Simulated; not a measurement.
Polarisabilities and homonuclear dispersion coefficients (atomic units). Level of theory: scalar-relativistic Kohn-Sham, LDA (Slater exchange, Perdew-Wang correlation), spin-polarised, spherical densities, finite nucleus; open shells are filled with parallel spins first (spin-orbit coupling, left out, can overturn this in heavy ions); Fermi nuclear charge, rms radius of each element as measured or else 0.836 A^(1/3) + 0.57 fm (a radial shooting solver on a logarithmic mesh with Libxc functionals). Response by self-consistent Sternheimer equations with the Hartree and adiabatic LDA kernel, the relativistic mass of each level held fixed and spin-orbit coupling left out. For heavy and open-shell atoms this level of theory can miss by tens of per cent. "Uncoupled" leaves out the induced potential. Quadrupole and octupole values are given only where no p, d or f shell is open.

[
 {"species": "Pm3+", "configuration": "[Xe] 4f4", "alpha1 (bohr^3)": "6.665", "alpha1, uncoupled": "12.27", "alpha2 (bohr^5)": "-", "alpha3 (bohr^7)": "-", "C6": "38.97", "C8": "-", "recommended alpha1": "-"},
 {"species": "Mo2+", "configuration": "[Kr] 4d4", "alpha1 (bohr^3)": "10.52", "alpha1, uncoupled": "14.75", "alpha2 (bohr^5)": "-", "alpha3 (bohr^7)": "-", "C6": "56.38", "C8": "-", "recommended alpha1": "-"},
 {"species": "Es", "configuration": "[Rn] 5f11 7s2", "alpha1 (bohr^3)": "113.6", "alpha1, uncoupled": "205.5", "alpha2 (bohr^5)": "-", "alpha3 (bohr^7)": "-", "C6": "1597", "C8": "-", "recommended alpha1": "118 +/- 20"},
 {"species": "Rf", "configuration": "[Rn] 5f14 6d2 7s2", "alpha1 (bohr^3)": "101.2", "alpha1, uncoupled": "203.9", "alpha2 (bohr^5)": "-", "alpha3 (bohr^7)": "-", "C6": "1222", "C8": "-", "recommended alpha1": "112 +/- 10"},
 {"species": "Si", "configuration": "[Ne] 3s2 3p2", "alpha1 (bohr^3)": "41.93", "alpha1, uncoupled": "62.11", "alpha2 (bohr^5)": "-", "alpha3 (bohr^7)": "-", "C6": "343.2", "C8": "-", "recommended alpha1": "37.3 +/- 0.7"},
 {"species": "Md", "configuration": "[Rn] 5f13 7s2", "alpha1 (bohr^3)": "105.2", "alpha1, uncoupled": "184.1", "alpha2 (bohr^5)": "-", "alpha3 (bohr^7)": "-", "C6": "1417", "C8": "-", "recommended alpha1": "109 +/- 20"},
 {"species": "Ra", "configuration": "[Rn] 7s2", "alpha1 (bohr^3)": "218.4", "alpha1, uncoupled": "377.9", "alpha2 (bohr^5)": "6990", "alpha3 (bohr^7)": "188400", "C6": "4159", "C8": "619100", "recommended alpha1": "246 +/- 4"}
]

Recommended values: Schwerdtfeger and Nagle, table of static dipole polarisabilities (2023 update), measured or computed.

Run times: 7 timed runs behind this took 0.39 to 3.7 s of wall time each (median 2.1 s), on one thread (processor not recorded).
